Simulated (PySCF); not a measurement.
Values are calculated unless marked as measured or tabulated.
# CH9Ge2OSi

CH9Ge2OSi is a small molecule (built as: Ge site whose three back bonds go to CH2SiH3, GeH3, OH), neutral, doublet. The structure, one conformer, was relaxed in the gas phase by PBE0-D3(BJ)/def2-SVP. No frequency run checks that it is a minimum.

SMILES: [OH][Ge]([GeH3])[CH2][SiH3]

Coordinates in Å:
```
Ge1     0.523    0.835    0.988
C2     -1.268    0.717    0.142
Si3    -1.172    0.174   -1.659
Ge4     1.355   -1.354    1.693
O5      1.688    1.300   -0.305
H6     -1.862    0.000    0.733
H7     -1.777    1.693    0.209
H8     -0.520    1.241   -2.480
H9     -0.380   -1.086   -1.786
H10    -2.539   -0.062   -2.221
H11     2.757   -1.198    2.306
H12     1.423   -2.348    0.516
H13     0.405   -1.921    2.767
H14     1.359    1.993   -0.889
```

EPR values by unrestricted B3LYP, IGLO-III on C O Si, def2-TZVP-core on Ge, pcH-1 on H (-core: s and p functions uncontracted, three tight s functions added).

Task: Predict g and the largest hyperfine couplings. Where does the spin sit?

Result: g = 1.9973, 2.0026, 2.0183. The spin sits on Ge1 (71 %, bonded to 1 C + 1 Ge + 1 O) by Mulliken populations.
```csv
atom,isotope,isotropic (MHz),"dipolar, principal values (MHz)"
Ge1,73Ge,-214.6,"-53.8, 26.6, 27.1"
H12,1H,70.5,"-2.2, 0.0, 2.2"
Ge4,73Ge,-53.1,"-11.7, 5.3, 6.5"
O5,17O,-13.2,"-38.3, 18.5, 19.8"
C2,13C,35.2,"-8.1, -6.9, 15.0"
Si3,29Si,-21.1,"-6.1, 2.8, 3.3"
```

Task: How do the isotropic couplings move with BHandHLYP?

Result: Ge1 -214.6 to -232.9 MHz, H12 70.5 to 68.9 MHz, Ge4 -53.1 to -52.4 MHz, O5 -13.2 to -18.4 MHz.

Hyperfine couplings lack scalar relativity, which matters from Cu on.

Timing: of two timed runs behind this (inputs of 14 atoms), the shorter took 8.1 min of wall time and the longer 8.5 min, on one thread of Arm Neoverse V2. The hosts were shared with other jobs.
